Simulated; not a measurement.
Spin states of Zn(Me)(OH), started from a rough parent molecule geometry. Each multiplicity (1, 3) was relaxed separately from this start (or a copy with other small noise):

```xyz
7

Zn     0.0381    -0.4908     0.5947
C     -0.1455     1.0905    -0.6036
H     -0.8254     1.8286    -0.2350
H     -0.4876     0.7845    -1.5825
H      0.7940     1.6220    -0.7353
O      0.3133    -2.1397     0.8769
H      0.3132    -2.6951     1.6847
```

Charge 0. Energies are electronic, without zero-point terms. Runs at multiplicity 5 are not shown (unconverged, doubtful or too high), so this orders the listed states alone. The multiplicity alone is fixed; the spatial state is the one that the search reached.

Results with PBE0/def2-TZVP (unrestricted):

```
state    ΔE (kcal/mol)  <S²>  point group                                              bonding                                                               Hessian
-------  -------------  ----  -----------  ---------------------------------------------------  --------------------------------------------------------------------
singlet            0.0  0.00           C1                                   same bonds, linear  very flat minimum (lowest mode 4 cm⁻¹; its symmetry is not resolved)
triplet           72.1  2.01           Cs  complex of CH3 + HOZn (closest contact H···O 2.4 Å)                                   minimum of the loosely bound pieces
```

- singlet: distances Zn1–C2 1.921 Å, Zn1–O6 1.780 Å; angles at Zn1 176°.
- triplet: distances Zn1–O6 1.833 Å.

triplet: Which piece holds the spin is not read from the run.
triplet: Distances between the pieces and their soft modes are only loosely converged.
